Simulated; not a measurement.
Reaction (ligand exchange at the Si–N bond): `C=C[SiH2]N[SiH](Cl)Cl` + `[AlH2][SH]` → `C=C[SiH2][S][AlH2]` + `N[SiH](Cl)Cl`

Isolated molecules relaxed with PBE0-D4/def2-TZVP; ΔE leaves out vibrations. CBS: MP2 limit from def2 TZ/QZ plus the TZ coupled-cluster correction, frozen cores. This one scheme is used for every species. DFT in def2-TZVPP. Each species was taken in one conformer, which may not be the lowest.

(1) Is it downhill or uphill in electronic energy at CCSD(T)/CBS, and by how much? (An estimate is asked.)

(2) What do these levels give: r2SCAN-D4, ωB97X-V, ωB97M-V, SCS-MP2/def2-TZVPP, HF/def2-QZVPP, MP2/def2-QZVPP? (Estimate.)

Largest T1 diagnostic among the species: 0.012.

Answers

(1) Computed: Downhill: ΔE = -1.3 kcal/mol.

(2) The calculation gave: r2SCAN-D4 -2.1, ωB97X-V -1.0, ωB97M-V -1.0, SCS-MP2/def2-TZVPP -0.4, HF/def2-QZVPP 0.1, MP2/def2-QZVPP -1.7 kcal/mol.

The D4 term adds +1.2 kcal/mol with B3LYP and +0.8 kcal/mol with PBE0; it sums over pairs of atoms, weighted by their polarisabilities, and B3LYP, whose exchange is more repulsive, gets the larger term.

B3LYP here is the variant with VWN-RPA as its local correlation; programs differ in this.

Wall times of runs on species here: PBE0-D4/def2-TZVP vibrational analysis (2 runs), 32 to 90 s each. They ran on 2 threads of AMD EPYC 7R13 (where recorded). Some shared hosts; development build.
